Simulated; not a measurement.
All-electron atom: Am I in [Xe] 4f14 5d10 5f8 6s1 6p6 7s2 (not the ground configuration).

All-electron calculation, scalar-relativistic Kohn-Sham, BLYP, spin-polarised, spherical densities, finite nucleus; open shells are filled with parallel spins first (spin-orbit coupling, left out, can overturn this in heavy ions); Fermi nuclear charge, rms radius 5.9048 fm. Program: a radial shooting solver on a logarithmic mesh with Libxc functionals.

Energy parts (eV):
part                       energy
total                  -826296.84
kinetic                 983864.80
electron-nucleus      -2102899.93
Hartree                 306391.00
exchange-correlation    -13652.71

Orbitals (lengths in bohr, moments of r in powers of bohr; <r^-3> diverges for s and p1/2; r(max) is where P^2 peaks):
orbital  occ.  eigenvalue (eV)    r(max)  <r^-3>      <r>       <r^4>
1s up       1        -125409.5  0.007663       -  0.01301   1.649e-07
1s down     1        -125409.4  0.007663       -  0.01301   1.649e-07
2s up       1        -23741.45   0.04596       -  0.05459  0.00002222
2s down     1        -23741.39   0.04596       -  0.05459  0.00002222
2p up       3        -19510.98   0.03962   54520  0.05131  0.00002088
2p down     3        -19510.92   0.03962   54520  0.05131  0.00002088
3s up       1        -6054.873    0.1303       -   0.1409   0.0007820
3s down     1        -6054.215    0.1303       -   0.1409   0.0007819
3p up       3        -4889.022    0.1339   13390   0.1459   0.0009549
3p down     3        -4888.335    0.1338   13390   0.1459   0.0009548
3d up       5        -3923.377    0.1096    1444   0.1329   0.0007404
3d down     5        -3922.831    0.1096    1445   0.1329   0.0007402
4s up       1        -1569.623    0.2896       -   0.3041     0.01554
4s down     1        -1569.151    0.2897       -   0.3041     0.01554
4p up       3        -1189.065    0.3110    3582   0.3288     0.02191
4p down     3        -1188.654    0.3111    3580   0.3288     0.02190
4d up       5        -822.1812    0.3138   354.4   0.3406     0.02726
4d down     5        -821.7269    0.3138   354.3   0.3405     0.02722
4f up       7        -439.6475    0.2708   80.31   0.3339     0.02982
4f down     7        -438.9739    0.2709   80.31   0.3338     0.02971
5s up       1        -352.1209    0.5970       -   0.6270      0.2702
5s down     1        -350.0183    0.5963       -   0.6256      0.2675
5p up       3        -232.8157    0.6652   874.8   0.7080      0.4512
5p down     3        -230.0853    0.6639   883.0   0.7057      0.4453
5d up       5        -111.6599    0.7485   71.04   0.8271      0.9120
5d down     5        -108.2554    0.7458   72.02   0.8237      0.9001
5f up       7          -3.5909    0.9638   7.143    1.345       14.06
5f down     1          -0.1349    0.9607   6.561    1.535       93.62
6s up       1         -52.0677     1.265       -    1.383       6.586
6s down     0         -48.2705     1.269       -    1.398       6.973
6p up       3         -23.9652     1.523   135.9    1.731       17.40
6p down     3         -21.1557     1.544   125.5    1.779       19.92
6d up       0          -1.4677     2.363   3.420    3.463       515.6
6d down     0          -0.7988     2.633   2.223    4.146        1237
7s up       1          -3.9697     3.349       -    3.995       529.1
7s down     1          -3.6269     3.479       -    4.157       622.6
7p up       0          -0.9093     5.141   6.328    6.490        4373
7p down     0          -0.8125     5.375   5.765    6.786        5279

The highest occupied level is 5f down at -0.135 eV. The configuration is held as typed, so some empty levels lie below it. Spin moment in Bohr magnetons: 7. The density falls to 0.001 e/bohr^3 at r = 5.19 bohr. The electron density at the nucleus is 8.755e+06 e/bohr^3 (large components only).

Time and hardware: the run behind this took 0.38 s of wall time on one thread (processor not recorded).
